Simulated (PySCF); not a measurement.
## Ionisation energy of Lr⁶⁹⁺ by level of theory

Lr⁶⁹⁺ [Ar] 3d10 4s2 4p4 [4p1/2^2 4p3/2^2, M_J = 2] → Lr⁷⁰⁺ [Ar] 3d10 4s2 4p3 [4p1/2^2 4p3/2^1, M_J = 3/2], as a difference of total energies. Computed with PySCF 2.14 in an uncontracted even-tempered set (15 s from 14 bohr⁻², ratio 2.8; 14 p from 18 bohr⁻², ratio 2.8; 9 d from 32 bohr⁻², ratio 2.8; 4 f from 76 bohr⁻², ratio 3), with the two-component X2C-1e Hamiltonian. Correlated levels: [Ne] frozen; the 74 highest virtual spinors dropped. "Screened" scales the spin-orbit matrix elements by Boettger's factors to mimic the two-electron term; Breit and QED terms are absent.

| method | ionisation energy (eV) |
| --- | --- |
| GHF (screened spin-orbit) | 5154.5 |
| GMP2 (screened spin-orbit) | 5155.5 |

Breit and QED terms and the two-electron picture change are absent.

The labels give the starting determinants; with spin-orbit coupling the two ends relaxed to ⟨J²⟩ = 6.00, ⟨L²⟩ = 3.57, ⟨S²⟩ = 1.62 and ⟨J²⟩ = 3.75, ⟨L²⟩ = 2.85, ⟨S²⟩ = 1.66.

For comparison: 5160 ± 50 eV (theoretical estimate listed by NIST; NIST Atomic Spectra Database, ionization energies).
